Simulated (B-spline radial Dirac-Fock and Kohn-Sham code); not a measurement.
# Energy-loss ionisation edge N3 (4p3/2) of Lr

System: atomic lawrencium, configuration 1s2 2s2 2p6 3s2 3p6 3d10 4s2 4p6 4d10 4f14 5s2 5p6 5d10 5f14 6s2 6p6 7s2 7p1. The computed values come from a radial finite-basis atomic code: the first Born approximation with generalised oscillator strengths from a Dirac-Hartree-Slater potential (longitudinal and transverse terms; continuum final states only, so no white lines or fine structure). The edge is taken at 1504.0 eV (orbital energy of the model).

Input of the calculation (task.json; shells as n, l, electrons):

```json
{"items": [{
  "Z": 103,
  "q": 0,
  "cfg": [[1, 0, 2], [2, 0, 2], [2, 1, 6], [3, 0, 2], [3, 1, 6], [3, 2, 10], [4, 0, 2], [4, 1, 6], [4, 2, 10], [4, 3, 14], [5, 0, 2], [5, 1, 6], [5, 2, 10], [5, 3, 14], [6, 0, 2], [6, 1, 6], [7, 0, 2], [7, 1, 1]],
  "A": 266,
  "rrms": 5.9465,
  "do": "eels",
  "beams": [[60, 5], [60, 10], [60, 20], [60, 50], [80, 5], [80, 100], [100, 10], [100, 20], [100, 50], [120, 100], [200, 5], [200, 100], [300, 5], [300, 50]]
}]}
```

Command: `python xray2_run.py task.json out`

Edge shape dσ/dE in barn per eV:

| E − edge (eV) | 60 kV, 20 mrad | 100 kV, 50 mrad | 200 kV, 100 mrad |
| --- | --- | --- | --- |
| 1 | 1.01 | 1.95 | 1.80 |
| 3 | 1.04 | 2.00 | 1.84 |
| 6 | 1.07 | 2.08 | 1.90 |
| 10 | 1.10 | 2.16 | 1.98 |
| 15 | 1.10 | 2.21 | 2.02 |
| 20 | 1.08 | 2.20 | 2.03 |
| 30 | 1.05 | 2.18 | 2.01 |
| 40 | 1.02 | 2.16 | 2.01 |
| 50 | 1.01 | 2.14 | 2.00 |
| 65 | 0.979 | 2.11 | 2.00 |
| 80 | 0.949 | 2.08 | 2.02 |
| 100 | 0.913 | 2.05 | 2.07 |
| 125 | 0.870 | 2.01 | 2.14 |
| 150 | 0.828 | 1.95 | 2.16 |
| 200 | 0.751 | 1.82 | 2.09 |
| 250 | 0.680 | 1.69 | 1.98 |
| 300 | 0.617 | 1.56 | 1.86 |

For the first setting the maximum lies 15 eV above the edge. The intensity 300 eV above the edge is 56 % of the maximum.
